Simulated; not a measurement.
Results of a calculation; reference values are marked as such.
How relativity changes the ionisation of neutral berkelium ([Rn] 5f9 7s2) to Bk+ ([Rn] 5f9 7s1). Spin-unpolarised spherical Kohn-Sham, LDA (Slater exchange, Perdew-Wang correlation), point nucleus unless stated (finite: rms radius 5.8153 fm), a radial shooting solver on a logarithmic mesh with Libxc functionals. A level marked "c x" has the speed of light scaled by that factor and shares open shells by 2j + 1; other Dirac levels either fill j = l - 1/2 first or share by 2j + 1.

level,E(Bk) (hartree),E(Bk+) (hartree),IE (eV),HOMO,<r> HOMO (bohr)
non-rel.,-29093.8924,-29093.6856,5.630,7s,4.646
scalar-rel.,-32061.8094,-32061.5602,6.783,5f,1.251
"scalar-rel., finite nucleus",-32032.6064,-32032.3576,6.770,5f,1.251
"Dirac, 2j+1 shares",-32213.2686,-32213.0186,6.802,5f7/2,1.286
"Dirac, low j first",-32213.3828,-32213.1334,6.787,5f7/2,1.295
"Dirac, 2j+1 shares, finite nucleus",-32183.3601,-32183.1106,6.789,5f7/2,1.285
"Dirac, c x 3",-29359.7304,-29359.5207,5.707,7s1/2,4.586
"Dirac, c x 10",-29117.2593,-29117.0521,5.637,7s1/2,4.641

NIST Atomic Spectra Database: 6.198 eV (measured). The relativistic part of the total energy of Bk is -3089 hartree (Dirac, 2j+1 shares, finite nucleus), 11 % of the non-relativistic value. Spin polarisation and multiplet splitting of open shells are left out at every level.

Beside tabulated values, note that relativity, absent from the non-relativistic runs, is large for the heavy elements, and spin-unpolarised runs miss the spin-polarisation part of the exchange energy of open shells, and scalar-relativistic runs lack spin-orbit coupling.

Timing: 16 timed runs behind this took 0.14 to 0.24 s of wall time each (median 0.21 s), on one thread (processor not recorded).
